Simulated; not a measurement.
Isoelectronic series with 13 electrons, each ion in its NIST ground configuration. Calculated with a radial shooting solver on a logarithmic mesh with Libxc functionals: scalar-relativistic Kohn-Sham, r2SCAN, spin-polarised, spherical densities, finite nucleus; open shells are filled with parallel spins first; meta-GGA in the generalised Kohn-Sham scheme; Fermi nuclear charge, rms radius of each element as measured or else 0.836 A^(1/3) + 0.57 fm. Total energies (hartree) and mean radii <r> (bohr):

\begin{tabular}{lrrrrr}
ion & configuration & E (hartree) & 3p up & 3s down & 3s up \\ \hline
Al & [Ne] 3s2 3p1 & -242.79133 & 3.367 & 2.548 & 2.591 \\
Sc8+ & [Ne] 3s2 3p1 & -741.58550 & 0.9657 & 0.9508 & 0.9475 \\
Cu16+ & [Ne] 3s2 3p1 & -1525.81597 & 0.5883 & 0.5984 & 0.5967 \\
Rb24+ & [Ne] 3s2 3p1 & -2602.85260 & 0.4237 & 0.4361 & 0.4351 \\
Rh32+ & [Ne] 3s2 3p1 & -3983.55377 & 0.3306 & 0.3416 & 0.3410 \\
I40+ & [Ne] 3s2 3p1 & -5682.57998 & 0.2703 & 0.2794 & 0.2790 \\
Pm48+ & [Ne] 3s2 3p1 & -7719.2111 & 0.2280 & 0.2350 & 0.2347 \\
Tm56+ & [Ne] 3s2 3p1 & -10118.5593 & 0.1966 & 0.2015 & 0.2013 \\
Ir64+ & [Ne] 3s2 3p1 & -12913.5615 & 0.1722 & 0.1751 & 0.1750 \\
At72+ & [Ne] 3s2 3p1 & -16147.8293 & 0.1528 & 0.1537 & 0.1536 \\
Np80+ & [Ne] 3s2 3p1 & -19879.8692 & 0.1368 & 0.1357 & 0.1356 \\
Md88+ & [Ne] 3s2 3p1 & -24191.3694 & 0.1234 & 0.1202 & 0.1201 \\
Mt96+ & [Ne] 3s2 3p1 & -29198.6910 & 0.1121 & 0.1065 & 0.1065 \\
\end{tabular}

Run times: 13 timed runs behind this took 0.24 to 0.67 s of wall time each (median 0.34 s), on one thread (processor not recorded).
